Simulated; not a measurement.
`[OH][SnH]([OH])[Br]` + `CCCCCO` → `[OH][Sn]([OH])([OH])[Br]` + `CCCCC`  (formal exchange of groups at the Sn–H bond)

Isolated molecules relaxed with PBE0-D4/def2-TZVP; ΔE leaves out vibrations. CCSD(T)/CBS is the MP2 limit (def2-TZVPP, def2-QZVPP) plus CCSD(T) − MP2 in def2-TZVPP, frozen cores. DFT in def2-TZVPP. B3LYP here is the variant with VWN-RPA as its local correlation; programs differ in this. HSE06 is defined as in plane-wave codes. Elements past krypton have def2 core potentials. For Br, Sn outer-core shells are correlated without core-valence functions, which leaves a few kJ/mol of doubt a bond. Scalar relativity is left out up to krypton. One conformer a species, not always the lowest.

| level | ΔE (kcal/mol) | difference from CCSD(T)/CBS |
| --- | --- | --- |
| PBE-D4 | -23.7 | 2.5 |
| revPBE-D4 | -24.1 | 2.1 |
| BLYP-D4 | -25.0 | 1.2 |
| r2SCAN-D4 | -25.0 | 1.2 |
| B97M-V | -24.6 | 1.6 |
| PBE0-D4 | -23.2 | 3.0 |
| r2SCANh-D4 | -24.6 | 1.6 |
| r2SCAN0-D4 | -24.1 | 2.1 |
| BHLYP-D4 | -24.1 | 2.1 |
| CAM-B3LYP-D4 | -23.7 | 2.5 |
| ωB97X-V | -23.6 | 2.6 |
| ωB97M-V | -23.7 | 2.5 |
| B2PLYP | -25.5 | 0.7 |
| PBE-QIDH | -24.5 | 1.7 |
| PBE | -23.5 | 2.7 |
| revPBE | -24.3 | 1.9 |
| BLYP | -24.7 | 1.5 |
| r2SCAN | -25.0 | 1.2 |
| PBE0 | -23.1 | 3.1 |
| B3LYP | -24.1 | 2.1 |
| r2SCANh | -24.6 | 1.6 |
| r2SCAN0 | -24.1 | 2.1 |
| HSE06 | -23.1 | 3.1 |
| BHLYP | -23.7 | 2.5 |
| CAM-B3LYP | -23.5 | 2.7 |
| LC-ωPBE | -23.8 | 2.4 |
| RPA@PBE/def2-TZVPP | -23.9 | 2.3 |
| HF/def2-SVP | -18.0 | 8.2 |
| MP2/def2-SVP | -23.4 | 2.8 |
| CCSD/def2-SVP | -20.7 | 5.5 |
| CCSD(T)/def2-SVP | -20.8 | 5.4 |
| HF/def2-TZVPP | -23.4 | 2.8 |
| MP2/def2-TZVPP | -26.9 | -0.7 |
| SCS-MP2/def2-TZVPP | -26.1 | 0.1 |
| CCSD(T)/def2-TZVPP | -25.0 | 1.2 |
| HF/def2-QZVPP | -23.8 | 2.4 |
| MP2/def2-QZVPP | -27.8 | -1.6 |
| SCS-MP2/def2-QZVPP | -27.0 | -0.8 |
| MP2/CBS(def2) | -28.2 | -2.0 |
| CCSD/CBS(def2) | -25.8 | 0.4 |
| CCSD(T)/CBS | -26.2 | 0 |

Largest T1 diagnostic among the species: 0.013.

Leaving LDA and LC-ωPBE aside and taking each functional with its dispersion term where it has one, the values spread over 2.2 kcal/mol, from B2PLYP to PBE0-D4. LDA lies +3.2 kcal/mol from PBE without D4. In def2-TZVPP, CCSD(T) changes the Hartree–Fock value by −1.5 kcal/mol (the triples alone add −0.4 kcal/mol) and MP2 changes it by −3.5 kcal/mol. From r2SCAN to r2SCAN0 (25 % exact exchange), in def2-TZVPP and without D4, ΔE moves by +0.9 kcal/mol.

CCSD(T)/CBS has its own doubt, a few kJ/mol and more with outer-core shells, so smaller differences from it don't rank the levels.

Wall times of runs on species here (7 to 18 atoms): revPBE-D4/def2-TZVPP single point (4 runs), 2.1 to 6 s each on 2 to 4 threads, plus one NVIDIA H100 GPU for 2 of the runs; r2SCANh-D4/def2-TZVPP single point (4 runs), 4.7 to 15 s each on 2 to 4 threads, plus one NVIDIA H100 GPU for 2 of the runs; MP2/def2-QZVPP single point (4 runs), 5.5 to 64 s each on 2 to 4 threads, plus one NVIDIA H100 GPU for 3 of the runs; PBE0-D4/def2-TZVP vibrational analysis (2 runs), 82 s to 6.4 min each on 2 to 4 threads, plus one NVIDIA H100 GPU for one of the runs. They ran on AMD EPYC or AMD EPYC 7R13. The hosts and some GPUs were shared with other jobs. The program was a development build.
